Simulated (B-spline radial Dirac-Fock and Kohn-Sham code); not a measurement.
## Magnetic form factor of the 3d shell of Es⁷⁹⁺

System: the Es⁷⁹⁺ ion in the configuration [Ar] 3d2.

Input file task.json (cfg lists n, l and occupation; rrms is the nuclear radius in fm):

```json
{"items": [{
  "Z": 99,
  "q": 79,
  "cfg": [[1, 0, 2], [2, 0, 2], [2, 1, 6], [3, 0, 2], [3, 1, 6], [3, 2, 2]],
  "A": 252,
  "rrms": 5.8505,
  "do": ["scatter"],
  "s": [0.0, 0.05, 0.1, 0.15, 0.2, 0.25, 0.3, 0.35, 0.4, 0.45, 0.5, 0.6, 0.7, 0.8, 0.9, 1.0, 1.1, 1.2, 1.4, 1.6, 1.8, 2.0, 2.5, 3.0, 3.5, 4.0, 5.0, 6.0],
  "pz": [0, 0.1, 0.2, 0.3, 0.4, 0.5, 0.6, 0.8, 1.0, 1.2, 1.4, 1.6, 1.8, 2.0, 2.5, 3.0, 4.0, 5.0, 7.0, 10.0, 15.0, 20.0, 30.0, 40.0, 60.0, 100.0],
  "hv_scatter": [2000, 5000, 8047.8, 17479.3, 20000, 30000, 50000, 500000]
}]}
```

Launch: `python xray_run.py task.json out`

Level of theory: configuration-average Dirac-Fock orbitals; a radial finite-basis atomic code. ⟨j_K⟩ is the integral of the 3d radial density with the spherical Bessel function j_K(4πsr), s = sin θ/λ.

```tsv
s (Å⁻¹)	⟨j0⟩	⟨j2⟩	⟨j4⟩
0	1.0000	0.0000	0.0000
0.05	0.9997	0.0001	0.0000
0.1	0.9988	0.0005	0.0000
0.15	0.9974	0.0010	0.0000
0.2	0.9954	0.0018	0.0000
0.25	0.9928	0.0029	0.0000
0.3	0.9896	0.0041	0.0000
0.35	0.9859	0.0056	0.0000
0.4	0.9816	0.0073	0.0000
0.45	0.9768	0.0092	0.0000
0.5	0.9714	0.0114	0.0001
0.6	0.9591	0.0162	0.0001
0.7	0.9448	0.0218	0.0002
0.8	0.9285	0.0281	0.0003
0.9	0.9104	0.0351	0.0005
1	0.8906	0.0427	0.0008
1.1	0.8691	0.0508	0.0011
1.2	0.8463	0.0593	0.0016
1.4	0.7967	0.0774	0.0028
1.6	0.7430	0.0964	0.0046
```

Radial moments of the shell: ⟨r²⟩ = 0.01572, ⟨r⁴⟩ = 0.0004117, ⟨r⁶⟩ = 1.617e-05 in powers of bohr.

Values without a named source are computed, but for edge energies of neutral atoms, which are taken from tables.
